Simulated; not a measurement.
Ra72+, configuration [Ne] 3s2 3p4 (the NIST ground configuration). Calculated with a radial shooting solver on a logarithmic mesh with Libxc functionals: non-relativistic Kohn-Sham, LDA (Slater exchange, Perdew-Wang correlation), spin-unpolarised, spherical densities, point nucleus; relativity is left out, which matters for an element this heavy.

Normalised radial functions P(r) = r R(r), r in bohr:

r	1s	2s	2p
0.001151	1.7059	0.5763	0.0172
0.001298	1.8987	0.6412	0.0217
0.001463	2.1098	0.7122	0.0274
0.001637	2.3242	0.7842	0.0340
0.001845	2.5728	0.8674	0.0428
0.002081	2.8415	0.9571	0.0539
0.002346	3.1299	1.0530	0.0677
0.002624	3.4162	1.1477	0.0837
0.002958	3.7402	1.2540	0.1048
0.003336	4.0795	1.3642	0.1311
0.003731	4.4072	1.4693	0.1611
0.004207	4.7657	1.5820	0.2006
0.004743	5.1260	1.6922	0.2491
0.005348	5.4806	1.7961	0.3085
0.005981	5.7983	1.8834	0.3754
0.006744	6.1143	1.9612	0.4616
0.007604	6.3928	2.0165	0.5652
0.008505	6.6070	2.0409	0.6799
0.009589	6.7738	2.0300	0.8245
0.01081	6.8615	1.9717	0.9939
0.01219	6.8565	1.8564	1.1902
0.01363	6.7581	1.6893	1.3988
0.01537	6.5448	1.4386	1.6496
0.01733	6.2172	1.1080	1.9271
0.01939	5.8118	0.7249	2.2070
0.02186	5.2812	0.2366	2.5232
0.02465	4.6698	-0.3238	2.8468
0.02779	4.0042	-0.9403	3.1646
0.03108	3.3626	-1.5445	3.4411
0.03505	2.6863	-2.1916	3.6971
0.03951	2.0547	-2.7991	3.8902
0.0442	1.5309	-3.2912	3.9946
0.04983	1.0593	-3.6961	4.0071
0.05618	0.6892	-3.9369	3.9038
0.06335	0.4184	-3.9874	3.6803
0.07085	0.2447	-3.8559	3.3695
0.07989	0.1266	-3.5374	2.9459
0.09007	0.0594	-3.0716	2.4593
0.1007	0.0265	-2.5526	1.9831
0.1136	0.0099	-1.9673	1.4888
0.1281	0.0032	-1.4131	1.0473
0.1444	0.0009	-0.9389	0.6847
0.1615	0.0002	-0.5929	0.4276
0.1821	0.0000	-0.3302	0.2361
0.2053	0.0000	-0.1651	0.1175
0.2297	0.0000	-0.0776	0.0552
0.259	0.0000	-0.0304	0.0216
0.292	0.0000	-0.0102	0.0073
0.3292	0.0000	-0.0029	0.0021
0.3682	0.0000	-0.0008	0.0006
0.4151	0.0000	-0.0001	0.0001
0.4681	0.0000	0.0000	0.0000
0.5236	0.0000	0.0000	0.0000
0.5903	0.0000	0.0000	0.0000
0.6656	0.0000	0.0000	0.0000
0.7504	0.0000	0.0000	0.0000
0.8394	0.0000	0.0000	0.0000
0.9464	0.0000	0.0000	0.0000

1s: eigenvalue -97683 eV, 0 radial nodes, <r> = 0.0172 bohr, 90 % of the charge inside 0.0305 bohr. 2s: eigenvalue -21624 eV, 1 radial node at r = 0.0230 bohr, <r> = 0.0713 bohr, 90 % of the charge inside 0.109 bohr. 2p: eigenvalue -21164 eV, 0 radial nodes, <r> = 0.0601 bohr, 90 % of the charge inside 0.0966 bohr.

Cost: the run behind this took 0.05 s of wall time on one thread (processor not recorded).
